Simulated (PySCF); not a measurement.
Geometry (Å), atoms numbered from 1 in this order:
```xyz
29

Zn    1.626   -0.005    1.119
C     0.976   -0.058    3.009
H    -0.122    0.049    3.070
H     1.412    0.744    3.631
H     1.232   -1.008    3.511
C     3.190    0.056   -0.124
H     2.880   -0.014   -1.182
H     3.912   -0.761    0.055
H     3.760    0.996   -0.020
N     0.137    1.320    0.084
C     0.227    2.644    0.129
C    -0.681    3.481   -0.513
C    -1.721    2.893   -1.230
C    -1.812    1.507   -1.277
C    -0.856    0.740   -0.601
C    -0.866   -0.744   -0.589
C    -1.852   -1.507   -1.227
C    -1.780   -2.893   -1.159
C    -0.732   -3.486   -0.460
C     0.204   -2.653    0.147
N     0.134   -1.329    0.079
H     1.064    3.051    0.705
H    -0.573    4.565   -0.451
H    -2.457    3.509   -1.751
H    -2.618    1.032   -1.837
H    -2.668   -1.029   -1.769
H    -2.540   -3.506   -1.650
H    -0.639   -4.571   -0.381
H     1.046   -3.064    0.712
```

[PySCF 2.14: structure optimised with PBE0-D3(BJ)/def2-SVP; shieldings: GIAO B3LYP/pcSseg-1 (pcSseg-2 on Zn); non-relativistic; gas phase; one averaged value for each set of equivalent atoms; one conformer]

δ = σ(ref) − σ, references computed at the same level: $^{13}$C and $^{1}$H vs TMS; $^{15}$N against NH3.

```csv
atoms,nucleus,count,δ (ppm)
H24/H27,$^{1}$H,2,?
C15/C16,$^{13}$C,2,?
C13/C18,$^{13}$C,2,?
H25/H26,$^{1}$H,2,?
H3/H4/H5/H7/H8/H9,$^{1}$H,6,-1.00
C14/C17,$^{13}$C,2,125.4
N10/N21,$^{15}$N,2,345.4
C11/C20,$^{13}$C,2,155.5
H22/H29,$^{1}$H,2,8.86
C12/C19,$^{13}$C,2,129.4
H23/H28,$^{1}$H,2,7.25
C2/C6,$^{13}$C,2,-14.8
```

Q: Fill in the missing shifts.

A: 
- C15/C16: 155.9 ppm, carbon bonded to 2 C, N
- C13/C18: 142.8 ppm, carbon bonded to 2 C, H
- H25/H26: 8.09 ppm, hydrogen on a carbon bonded to 2 C
- H24/H27: 7.83 ppm, hydrogen on a carbon bonded to 2 C

Shifts are as computed, not scaled to solution data. Of 1328 compounds with measured shifts, 309 miss one by over three times the rms of a fit or turn the order of signals round; such compounds aren't used in these exercises. Signals without a measured value on file couldn't be tested in this way. Experimental scales use liquid or dissolved standards, which lie at an offset from isolated NH3 (liquid NH3: subtract about 20 ppm). Unscaled 15N shifts of sp2 nitrogen often come out too high even then, by a few to some tens of ppm.

Run time: the B3LYP/pcSseg-1 Zn:pcSseg-2 NMR shielding run behind this (29 atoms in its input) needed 74 s (wall time) on 2 threads of Intel Xeon 6975P-C, with a peak memory of 3.4 GiB. The host was shared, so the time is rough.
